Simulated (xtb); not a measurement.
H2O4P, charge -1, singlet, from a rough starting geometry (a state made from the parent by changing its charge); GFN2-xTB (xtb).

Input for xtb:
```
$ xtb mol.xyz --gfn 2 --chrg -1 --opt vtight --json

# file mol.xyz
7

O     -1.04740414    -0.94291674    -1.08437931
P     -0.44529132    -0.13525544     0.04215186
O     -1.23375564     0.35212078     1.18719235
O      0.34402412     1.15591792    -0.64758715
O      0.86681907    -0.95366886     0.55989255
H      0.25094122     1.77810709     0.13641115
H      1.14328465    -1.36736792    -0.21196163
```

It wrote (shortened):

```
   ID    Z sym.   atoms
    1    8 O      1, 3-5
    2   15 P      2
    3    1 H      6, 7

           -------------------------------------------------
          |                Calculation Setup                |
           -------------------------------------------------

           -------------------------------------------------
          |                 G F N 2 - x T B                 |
           -------------------------------------------------

          ...................................................
          :                      SETUP                      :
          :.................................................:
          :  # basis functions                  28          :
          :  # atomic orbitals                  27          :
          :  # shells                           13          :
          :  # electrons                        32          :
          :  max. iterations                   250          :
          :  Hamiltonian                  GFN2-xTB          :
          :  restarted?                      false          :
          :  GBSA solvation                  false          :
          :  PC potential                    false          :
          :  electronic temp.          300.0000000     K    :
          :  accuracy                    1.0000000          :
          :  -> integral cutoff          0.2500000E+02      :
          :  -> integral neglect         0.1000000E-07      :
          :  -> SCF convergence          0.1000000E-05 Eh   :
          :  -> wf. convergence          0.1000000E-03 e    :
          :  Broyden damping             0.4000000          :
          :  net charge                         -1          :
          :  unpaired electrons                  0          :
          ...................................................

 iter      E             dE          RMSdq      gap      omega  full diag
   1    -20.2284366 -0.202284E+02  0.997E+00   12.34       0.0  T
   2    -20.2685713 -0.401347E-01  0.605E+00   11.10       1.0  T
   3    -20.2794748 -0.109035E-01  0.179E+00    9.97       1.0  T
   4    -20.2813789 -0.190410E-02  0.755E-01   10.32       1.0  T
   5    -20.2816547 -0.275862E-03  0.319E-01   10.18       1.0  T
   6    -20.2817302 -0.754347E-04  0.136E-01   10.27       1.0  T
   7    -20.2817458 -0.155833E-04  0.206E-02   10.24       1.8  T
   8    -20.2817458 -0.247936E-07  0.145E-02   10.24       2.6  T
   9    -20.2817460 -0.228417E-06  0.284E-03   10.24      13.3  T
  10    -20.2817460  0.109231E-08  0.269E-03   10.24      14.1  T
  11    -20.2817460 -0.879700E-08  0.264E-04   10.24     143.4  T
  12    -20.2817460 -0.750688E-10  0.979E-05   10.24     386.1  T

   *** convergence criteria satisfied after 12 iterations ***

         :::::::::::::::::::::::::::::::::::::::::::::::::::::
         ::                     SUMMARY                     ::
         :::::::::::::::::::::::::::::::::::::::::::::::::::::
         :: total energy             -20.185590792783 Eh    ::
         :: gradient norm              0.095479257730 Eh/a0 ::
         :: HOMO-LUMO gap             10.241897411803 eV    ::
         ::.................................................::
         :: SCC energy               -20.281745301328 Eh    ::
         :: -> isotropic ES            0.248020032706 Eh    ::
         :: -> anisotropic ES         -0.011127194983 Eh    ::
         :: -> anisotropic XC         -0.001165534301 Eh    ::
         :: -> dispersion             -0.004357110785 Eh    ::
         :: repulsion energy           0.096154508545 Eh    ::
         :: add. restraining           0.000000000000 Eh    ::
         :: total charge              -1.000000000000 e     ::
         :::::::::::::::::::::::::::::::::::::::::::::::::::::

      -----------------------------------------------------------
     |                   =====================                   |
     |                        A N C O P T                        |
     |                   =====================                   |
     |               Approximate Normal Coordinate               |
     |                Rational Function Optimizer                |
      -----------------------------------------------------------
      -----------------------------------------------------------
     |                   =====================                   |
     |                        A N C O P T                        |
     |                   =====================                   |
     |               Approximate Normal Coordinate               |
     |                Rational Function Optimizer                |
      -----------------------------------------------------------

          ...................................................
          :                      SETUP                      :
          :.................................................:
          :   optimization level         verytight          :
          :   max. optcycles                   200          :
          :   ANC micro-cycles                  20          :
          :   degrees of freedom                15          :
          :.................................................:
          :   RF solver                   davidson          :
          :   write xtbopt.log                true          :
          :   linear?                        false          :
          :   energy convergence         0.1000000E-06 Eh   :
          :   grad. convergence          0.2000000E-03 Eh/α :
          :   maxmium RF displ.          1.0000000          :
          :   Hlow (freq-cutoff)         0.1000000E-01      :
          :   Hmax (freq-cutoff)         5.0000000          :
          :   S6 in model hess.         20.0000000          :
          ...................................................

generating ANC from exact Hessian ...
Using Lindh-Hessian (1995)
 Shifting diagonal of input Hessian by    0.0000000000000000
 Lowest  eigenvalues of input Hessian
[...]
 * total energy  :   -20.1906532 Eh     change       -0.7559825E-04 Eh
 * total energy  :   -20.1906687 Eh     change       -0.1558486E-04 Eh
 * total energy  :   -20.1906955 Eh     change       -0.2679482E-04 Eh
 * total energy  :   -20.1907063 Eh     change       -0.1078929E-04 Eh
 * total energy  :   -20.1907181 Eh     change       -0.1182121E-04 Eh
 * total energy  :   -20.1907269 Eh     change       -0.8769298E-05 Eh
 * total energy  :   -20.1907331 Eh     change       -0.6165073E-05 Eh
 * total energy  :   -20.1907355 Eh     change       -0.2397982E-05 Eh
 * total energy  :   -20.1907362 Eh     change       -0.7536045E-06 Eh
 * total energy  :   -20.1907369 Eh     change       -0.6638425E-06 Eh
 * total energy  :   -20.1907371 Eh     change       -0.2060032E-06 Eh
 * total energy  :   -20.1907372 Eh     change       -0.1442508E-06 Eh
 * total energy  :   -20.1907373 Eh     change       -0.7531720E-07 Eh
   *** GEOMETRY OPTIMIZATION CONVERGED AFTER 17 ITERATIONS ***
[...]
   1    -20.2868217 -0.202868E+02  0.162E-05   10.20       0.0  T
   2    -20.2868217 -0.497380E-13  0.101E-05   10.20    3734.5  T
   3    -20.2868217 -0.603961E-13  0.155E-06   10.20   24370.0  T

   *** convergence criteria satisfied after 3 iterations ***

         :::::::::::::::::::::::::::::::::::::::::::::::::::::
         ::                     SUMMARY                     ::
         :::::::::::::::::::::::::::::::::::::::::::::::::::::
         :: total energy             -20.190737321061 Eh    ::
         :: gradient norm              0.000141441644 Eh/a0 ::
         :: HOMO-LUMO gap             10.204678761905 eV    ::
         ::.................................................::
         :: SCC energy               -20.286820937212 Eh    ::
         :: -> isotropic ES            0.244983143863 Eh    ::
         :: -> anisotropic ES         -0.010551526230 Eh    ::
         :: -> anisotropic XC         -0.001358883591 Eh    ::
         :: -> dispersion             -0.004351260815 Eh    ::
         :: repulsion energy           0.096083616151 Eh    ::
         :: add. restraining           0.000000000000 Eh    ::
         :: total charge              -1.000000000000 e     ::
         :::::::::::::::::::::::::::::::::::::::::::::::::::::

           -------------------------------------------------
          |                Property Printout                |
           -------------------------------------------------

    * Orbital Energies and Occupations

         #    Occupation            Energy/Eh            Energy/eV
      -------------------------------------------------------------
         1        2.0000           -0.5284069             -14.3787
       ...           ...                  ...                  ...
         4        2.0000           -0.4572319             -12.4419
         5        2.0000           -0.4183152             -11.3829
         6        2.0000           -0.4020772             -10.9411
         7        2.0000           -0.3716125             -10.1121
         8        2.0000           -0.3572392              -9.7210
         9        2.0000           -0.3426031              -9.3227
        10        2.0000           -0.3008743              -8.1872
        11        2.0000           -0.2867962              -7.8041
        12        2.0000           -0.2796631              -7.6100
        13        2.0000           -0.2341846              -6.3725
        14        2.0000           -0.2331946              -6.3455
        15        2.0000           -0.2310002              -6.2858
        16        2.0000           -0.2163268              -5.8866 (HOMO)
        17                          0.1586882               4.3181 (LUMO)
        18                          0.1776125               4.8331
        19                          0.2130916               5.7985
        20                          0.3237131               8.8087
        21                          0.3338497               9.0845
        22                          0.3484565               9.4820
        23                          0.4839169              13.1680
        24                          0.5856025              15.9351
        25                          0.9950788              27.0775
        26                          1.2967574              35.2866
        27                          1.3422842              36.5254
      -------------------------------------------------------------
                  HL-Gap            0.3750150 Eh           10.2047 eV
             Fermi-level           -0.0288193 Eh           -0.7842 eV

     #   Z          covCN         q      C6AA      α(0)
     1   8 O        0.808    -0.515    24.139     6.586
     2  15 P        3.571     0.327   146.513    21.743
     3   8 O        0.808    -0.515    24.140     6.586
     4   8 O        1.613    -0.456    21.987     6.329
     5   8 O        1.613    -0.456    21.988     6.329
     6   1 H        0.977     0.307     0.686     1.294
     7   1 H        0.976     0.307     0.686     1.295

 Mol. C6AA /au·bohr⁶  :       1064.724476
 Mol. C8AA /au·bohr⁸  :      32457.157919
 Mol. α(0) /au        :         50.161790

Wiberg/Mayer (AO) data.
largest (>0.10) Wiberg bond orders for each atom

 ---------------------------------------------------------------------------
     #   Z sym  total        # sym  WBO       # sym  WBO       # sym  WBO
 ---------------------------------------------------------------------------
     1   8 O    2.054 --     2 P    1.822
     2  15 P    5.862 --     1 O    1.822     3 O    1.822     4 O    1.089
                             5 O    1.088
     3   8 O    2.054 --     2 P    1.822
     4   8 O    2.148 --     2 P    1.089     6 H    0.877
     5   8 O    2.148 --     2 P    1.088     7 H    0.877
     6   1 H    0.906 --     4 O    0.877
     7   1 H    0.906 --     5 O    0.877
 ---------------------------------------------------------------------------

Topologies differ in total number of bonds
Writing topology from bond orders to xtbtopo.mol

molecular dipole:
                 x           y           z       tot (Debye)
 q only:        1.720       0.469      -0.077
   full:        1.969       0.534      -0.090       5.190
molecular quadrupole (traceless):
                xx          xy          yy          xz          yz          zz
 q only:       -1.589      -1.979       5.286      -0.120       0.090      -3.696
  q+dip:       -2.096      -2.343       6.161      -0.260       0.661      -4.064
   full:       -1.964      -2.546       6.904      -0.157       0.086      -4.940

optimized geometry written to: xtbopt.xyz

           -------------------------------------------------
          | TOTAL ENERGY              -20.190737321061 Eh   |
          | GRADIENT NORM               0.000141441644 Eh/α |
          | HOMO-LUMO GAP              10.204678761905 eV   |
           -------------------------------------------------

normal termination of xtb
```
